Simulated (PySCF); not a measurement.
# Spin states and ions at one geometry of La(CH3)3

PySCF 2.14.0, RKS r2SCAN, La def2-SVP with ECP46, C def2-SVP, H def2-SVP; non-relativistic Hamiltonian with scalar-relativistic core potentials where named; density fitting; no spin-orbit coupling; singlets restricted, open shells unrestricted. The geometry is relaxed for charge 0, singlet, vacuum:

```xyz
13

La    0.0000    0.0000    1.0212
C     2.2730    0.0001   -0.0167
H     2.3487    0.7604   -0.8192
H     3.0934    0.2147    0.6985
H     2.5044   -0.9787   -0.4819
C    -1.1366    1.9684   -0.0167
H    -1.8329    1.6539   -0.8192
H    -1.7326    2.5716    0.6985
H    -0.4046    2.6582   -0.4819
C    -1.1364   -1.9685   -0.0167
H    -0.5158   -2.4143   -0.8192
H    -1.3608   -2.7863    0.6985
H    -2.0998   -1.6795   -0.4819
```

Energies count from the relaxed state; an electron taken off or put on is at rest in vacuum. Charges and spins are Mulliken's.

```json
{"state": "charge 0, singlet, vacuum", "energy (eV)": "0.00", "spin squared": "0.00", "charge on La1 (e)": "1.08", "spin on La1 (e)": "0.00", "dipole about the centre of mass (D)": "4.90"}
{"state": "charge 0, triplet, vacuum", "energy (eV)": "2.84", "spin squared": "2.01", "charge on La1 (e)": "0.61", "spin on La1 (e)": "1.09", "dipole about the centre of mass (D)": "1.37"}
{"state": "charge -1, doublet, vacuum", "energy (eV)": "-0.46", "spin squared": "0.75", "charge on La1 (e)": "0.36", "spin on La1 (e)": "1.01", "dipole about the centre of mass (D)": "3.29"}
```

**Question.** What does the state charge +1, doublet, vacuum give?

**Answer.** energy (eV) 7.46, spin squared 0.76, charge on La1 (e) 1.27, spin on La1 (e) 0.05, dipole about the centre of mass (D) 2.54.

With an electron taken off (doublet) the charges change, summed by element, by La +0.19 e, C +0.18 e, H +0.63 e. The vertical ionisation energy is 7.46 eV, against −ε(HOMO) = 5.01 eV of the relaxed state. The level lies 2.4 eV too high, as is usual for semilocal functionals and global hybrids, which keep a self-interaction error.

With an electron put on (doublet) the charges change, summed by element, by La -0.72 e, C +0.03 e, H -0.31 e. The vertical electron affinity is 0.46 eV, against −ε(LUMO) = 1.72 eV of the relaxed state. The basis has no diffuse functions, which an added electron needs. The added electron's level lies above zero.

Open shells may have lower solutions than those found. Hard to converge, so the more doubtful: charge 0, triplet, vacuum.

No frequency check is given that shows the relaxed geometry to be a minimum.

Run times: 5 timed runs behind this (inputs of 13 atoms) took 14 s to 2.6 min of wall time each (median 68 s), on 2 threads of AMD EPYC 7R43 (Zen 3). The hosts were shared, so the times are rough.
